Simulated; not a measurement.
System: C3, charge 0, singlet. The singlet is the ground state. C3 (SMILES [C]=C=[C]).
B3LYP-D3(BJ)/def2-TZVP minimum from the program:
```xyz
3

C      0.0000     0.0000    -1.2873
C      0.0000     0.0000     0.0000
C      0.0000     0.0000     1.2873
```
Charge 0, spin multiplicity 1.

Total energies in cc-pVQZ, 12 correlated electrons, 3 frozen orbitals. UCCSD(T) starts from a broken-symmetry unrestricted determinant (⟨S²⟩ = 0.43), the other rows from the restricted one; spin-orbit coupling is neglected. Correlated methods leave the cores frozen. No relativity. The restricted determinant of C3 ([C]=C=[C], singlet) is unstable towards broken spin symmetry in at least one set run.

```json
[
 {"method": "HF", "program": "unnamed code", "energy (Eh)": "-113.39601", "minus CCSDT(Q) (mEh)": "467.50"},
 {"method": "MP2", "program": "unnamed code", "energy (Eh)": "-113.81973", "minus CCSDT(Q) (mEh)": "43.79"},
 {"method": "CCSD", "program": "unnamed code", "energy (Eh)": "-113.82604", "minus CCSDT(Q) (mEh)": "37.47"},
 {"method": "CCSD(T)", "program": "unnamed code", "energy (Eh)": "-113.86030", "minus CCSDT(Q) (mEh)": "3.22"},
 {"method": "UCCSD(T)", "program": "unnamed code", "energy (Eh)": "-113.85736", "minus CCSDT(Q) (mEh)": "6.16"},
 {"method": "CCSDT(Q)", "program": "unnamed code", "energy (Eh)": "-113.86351", "minus CCSDT(Q) (mEh)": "0.00"}
]
```

Rough core times of the program's runs on a shared machine: CCSD(T) 40 s, UCCSD(T) 3 min, CCSDT(Q) 50 min.
